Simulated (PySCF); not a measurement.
The aim was a calculation of BBr₂, charge +1, singlet, geometry from GFN2-xTB (a state made from the parent by changing its charge) with PySCF with M062X/6-31G.

Input for PySCF:
```python
from pyscf import gto, scf, dft

mol = gto.M(
    atom='''
Br   -0.000000   -0.000000   -1.740820
B     0.000000    0.000000    0.000000
Br    0.000000    0.000000    1.740820
''',
    basis='6-31g',
    charge=1,
    spin=1,
    verbose=4,
)

mf = dft.RKS(mol)
mf.xc = 'm062x'
mf.kernel()
```

Output, abridged:

```
Traceback (most recent call last):
  File "input.py", line 3, in <module>
  File "site-packages/pyscf/gto/mole.py", line 119, in M
  File "site-packages/pyscf/gto/mole.py", line 2604, in build
  File "site-packages/pyscf/gto/mole.py", line 2392, in nelec
RuntimeError: Electron number 74 and spin 1 are not consistent
Note mol.spin = 2S = Nalpha - Nbeta, not 2S+1
```

Task: Why isn't this the intended calculation, and what should change?

Result: spin was given the multiplicity 2S+1, but PySCF reads 2S. The program stops before any SCF cycle: `RuntimeError: Electron number 74 and spin 1 are not consistent`. Mend: spin=0.
```diff
     charge=1,
-    spin=1,
+    spin=0,
 )
```
The mended run converges to -5172.15649 Eh.
